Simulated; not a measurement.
`O[SiH2]I` + `N=C=O` → `O=C=N[SiH2]O` + HI  (ligand exchange at the Si–I bond)

Calculated with an electronic-structure code (gas phase, PBE0-D4/def2-TZVP geometries, no zero-point term in ΔE). CBS: MP2 limit from def2 TZ/QZ plus the TZ coupled-cluster correction, frozen cores. This one scheme is used for every species. Elements past krypton have def2 core potentials. For I outer-core shells are correlated without core-valence functions, which leaves a few kJ/mol of doubt a bond. Each species was taken in one conformer, which may not be the lowest.

```json
{"species": "`O[SiH2]I`", "CCSD(T)/CBS(def2) energy (Eh)": "-663.58059"}
{"species": "`N=C=O`", "CCSD(T)/CBS(def2) energy (Eh)": "-168.51995"}
{"species": "`O=C=N[SiH2]O`", "CCSD(T)/CBS(def2) energy (Eh)": "-534.06858"}
{"species": "HI", "CCSD(T)/CBS(def2) energy (Eh)": "-298.03592"}
```

**Question.** Work out ΔE.

**Answer.** ΔE = (-534.06858) + (-298.03592) − (-663.58059) − (-168.51995) = -0.00396 Eh = -0.11 eV.

Largest T1 diagnostic among the species: 0.018.

From BLYP to BHLYP (50 % exact exchange), in def2-TZVPP and without D4, ΔE moves by −0.09 eV. Leaving LDA and LC-ωPBE aside and taking each functional with its dispersion term where it has one, the values, not all of them listed here, spread over 0.21 eV, from CAM-B3LYP-D4 to PBE-D4. LDA lies −0.06 eV from PBE without D4. At CCSD(T), def2-SVP lies −0.14 eV from the extrapolated value and def2-TZVPP −0.08 eV.

Wall times of runs on species here (2 to 8 atoms): PBE-D4/def2-TZVPP single point (4 runs), 0.4 to 12 s each; CAM-B3LYP-D4/def2-TZVPP single point (4 runs), 0.45 to 12 s each; LC-wPBE/def2-TZVPP single point (2 runs), 3.1 to 9.6 s each; PBE0-D4/def2-TZVP vibrational analysis (4 runs), 3.6 s to 2.4 min each. They ran on 2 threads of AMD EPYC or Intel Xeon Platinum 8259CL (where recorded). Some hosts were shared, so the times are rough. The program was a development build.
